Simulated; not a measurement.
`C=C(CC)C(=O)O` → `C=CCOC(C)=O`  (isomerisation)

Program: an electronic-structure code. Geometries: PBE0-D4/def2-TZVP. ΔE: electronic, gas phase. CCSD(T)/CBS is the MP2 limit (def2-TZVPP, def2-QZVPP) plus CCSD(T) − MP2 in def2-TZVPP, frozen cores. DFT in def2-TZVPP. B3LYP here is the variant with VWN-RPA as its local correlation; programs differ in this. Each species was taken in one conformer, which may not be the lowest.

```json
{"level": "r2SCAN", "ΔE (kJ/mol)": "48.5"}
{"level": "PBE0", "ΔE (kJ/mol)": "48.8"}
{"level": "B3LYP", "ΔE (kJ/mol)": "40.6"}
{"level": "CCSD/CBS(def2)", "ΔE (kJ/mol)": "48.0"}
```

Problem. What does CCSD(T)/CBS give? (Estimate.)

Solution. Computed: +49.7 kJ/mol. The listed levels differ from it by -1.2, -0.9, -9.1, -1.7 kJ/mol.

Largest T1 diagnostic among the species: 0.014.

The D4 term adds +4.7 kJ/mol with B3LYP and +2.5 kJ/mol with PBE0; it sums over pairs of atoms, weighted by their polarisabilities, and B3LYP, whose exchange is more repulsive, gets the larger term. In def2-TZVPP, CCSD(T) changes the Hartree–Fock value by +14.0 kJ/mol (the triples alone add +1.8 kJ/mol) and MP2 changes it by +21.4 kJ/mol.

CCSD(T)/CBS has its own doubt, a few kJ/mol and more with outer-core shells, so smaller differences from it don't rank the levels.

Wall-clock times of runs on species here (15 atoms): PBE0-D4/def2-TZVPP single point (2 runs), 2.1 to 3 s each; PBE0-D4/def2-TZVP vibrational analysis, 2.2 min. They ran on one NVIDIA H100 GPU, with 2 threads of AMD EPYC 7R13. The hosts and some GPUs were shared, so the times are rough. The program was a development build.
